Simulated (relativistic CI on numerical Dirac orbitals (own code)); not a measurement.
**Forbidden lines of No63+**

Calculated at this level of theory: Dirac-Coulomb-Breit CI, KLI orbitals optimised for each configuration, a model potential for QED, unscaled Slater integrals (own radial code, finite nucleus).

Configurations in the expansion (outside the closed core [Ar] 3d10): 4s2 4p6 4d3, 4s2 4p6 4d2 4f, 4s2 4p5 4d4, 4s 4p6 4d4, 4s 4p6 4d3 4f, 4s2 4p6 4d 4f 5s, 4s2 4p6 4d2 5s, 4s2 4p6 4d2 5p, 4s2 4p6 4d2 5d, 4s2 4p5 4d3 5s, 4s2 4p6 4d 4f2, 4s2 4p6 4f3, 4s 4p6 4d 4f3, 4s2 4p6 4f2 5s, 4s2 4p6 4f2 5p, 4s2 4p6 4d 5s2, 4s2 4p6 4f 5s2, 4s 4p6 4d 4f 5s2, 4s2 4p6 5s2 5p. Double excitations out of closed p, d and f shells are left out; levels of such configurations are missing from the list, as are those of other unlisted configurations, and high levels can miss mixing partners. These lack a partner that the ground configuration has and come out too high: 4s2 4p6 4d2 5d, 4s2 4p5 4d3 5s.

```csv
λ vac (Å),Lower,Upper,Type,A (s⁻¹),log gf
105.72,4s2 4p6 4d3 4F_7/2 [8],4s2 4p6 4d3 2D_5/2 [20],M1,2.78e+06,-4.55
111.30,4s2 4p6 4d3 4P_3/2 [10],4s2 4p6 4d3 2D_5/2 [20],M1,5.56e+06,-4.21
113.53,4s2 4p6 4d3 4P_5/2 [12],4s2 4p6 4d3 2D_5/2 [20],M1,4.74e+06,-4.26
115.00,4s2 4p6 4d3 4F_5/2 [2],4s2 4p6 4d3 4P_5/2 [12],M1,1.04e+06,-4.91
115.19,4s2 4p6 4d3 2H_9/2 [4],4s2 4p6 4d3 2F_7/2 [14],M1,1.41e+06,-4.65
115.24,4s2 4p6 4d3 2G_7/2 [6],4s2 4p6 4d3 2F_5/2 [15],M1,2.48e+06,-4.53
115.44,4s2 4p6 4d3 2G_7/2 [6],4s2 4p6 4d3 2F_7/2 [14],M1,1.86e+06,-4.53
117.38,4s2 4p6 4d3 4F_5/2 [2],4s2 4p6 4d3 4P_3/2 [10],M1,4.25e+06,-4.45
117.78,4s2 4p6 4d3 4P_3/2 [10],4s2 4p6 4d3 2P_3/2 [19],M1,6.41e+06,-4.27
118.16,4s2 4p6 4d3 2D_5/2 [7],4s2 4p6 4d3 2D_3/2 [16],M1,5.23e+06,-4.36
118.65,4s2 4p6 4d3 4P_3/2 [3],4s2 4p6 4d3 4P_5/2 [12],M1,5.97e+06,-4.12
118.70,4s2 4p6 4d2 4f 4I°_13/2 [108],4s2 4p6 4d2 4f 4I°_15/2 [188],M1,6.15e+06,-3.68
120.02,4s2 4p6 4d3 4F_7/2 [8],4s2 4p6 4d3 2G_9/2 [18],M1,9.52e+06,-3.69
120.10,4s2 4p6 4d3 2P_1/2 [11],4s2 4p6 4d3 2P_3/2 [19],M1,4.36e+06,-4.42
120.28,4s2 4p6 4d3 4P_5/2 [12],4s2 4p6 4d3 2P_3/2 [19],M1,5.65e+06,-4.31
120.65,4s2 4p5 4d4 4I°_13/2 [54],4s2 4p5 4d4 4I°_15/2 [140],M1,3.45e+06,-3.92
120.68,4s2 4p6 4d3 2H_9/2 [4],4s2 4p6 4d3 2H_11/2 [13],M1,3.43e+06,-4.05
121.15,4s2 4p6 4d3 2F_5/2 [15],4s2 4p6 4d3 2D_5/2 [20],M1,3.00e+06,-4.40
121.19,4s2 4p6 4d3 4P_3/2 [3],4s2 4p6 4d3 4P_3/2 [10],M1,1.01e+07,-4.05
123.02,4s2 4p6 4d3 4P_1/2 [5],4s2 4p6 4d3 2P_1/2 [11],M1,1.06e+07,-4.32
124.18,4s2 4p5 4d4 2K°_15/2 [57],4s2 4p5 4d4 4I°_15/2 [140],M1,3.68e+06,-3.87
124.31,4s2 4p6 4d3 4F_5/2 [2],4s2 4p6 4d3 4F_7/2 [8],M1,1.24e+07,-3.64
124.44,4s2 4p6 4d3 4F_9/2 [9],4s2 4p6 4d3 2G_9/2 [18],M1,6.83e+06,-3.80
126.98,4s2 4p6 4d3 2D_3/2 [1],4s2 4p6 4d3 4P_3/2 [3],M1,7.19e+06,-4.16
128.42,4s2 4p6 4d3 2H_9/2 [4],4s2 4p6 4d3 4F_9/2 [9],M1,5.85e+06,-3.84
128.73,4s2 4p6 4d3 2G_7/2 [6],4s2 4p6 4d3 4F_9/2 [9],M1,3.31e+06,-4.09
131.44,4s2 4p6 4d3 2D_3/2 [1],4s2 4p6 4d3 4F_5/2 [2],M1,9.30e+06,-3.84
133.83,4s2 4p6 4d3 2G_7/2 [6],4s2 4p6 4d3 4F_7/2 [8],M1,2.98e+06,-4.19
134.31,4s2 4p6 4d3 2D_5/2 [7],4s2 4p6 4d3 2F_5/2 [15],M1,3.02e+06,-4.31
145.11,4s2 4p6 4d3 2D_5/2 [7],4s2 4p6 4d3 4P_5/2 [12],M1,2.43e+06,-4.34
```

Terms are leading LS components. Brackets give the number of a level in order of energy, since labels repeat. The list gives strong lines, with weight on those to low levels, among the lowest 200 of 2172 levels, so that lines to higher ones, which can be the strongest, are missing. Levels whose partners in the same complex of configurations lie outside the list can be far off, and so can their lines. Rates are taken at the computed energies, electric ones in the length gauge.

At this charge energies of transitions that change n are usually good to better than 1 %, and those within a shell (Δn = 0) to a few per cent.

LS names give the leading component of a level, which can be under half, so a name can repeat, a term be missing and a line seem to break the LS rules.

Run time: the run behind this needed 1.7 s of wall time on one thread of Intel Xeon Platinum 8375C (Ice Lake). The host was shared with other jobs, which can slow a run.
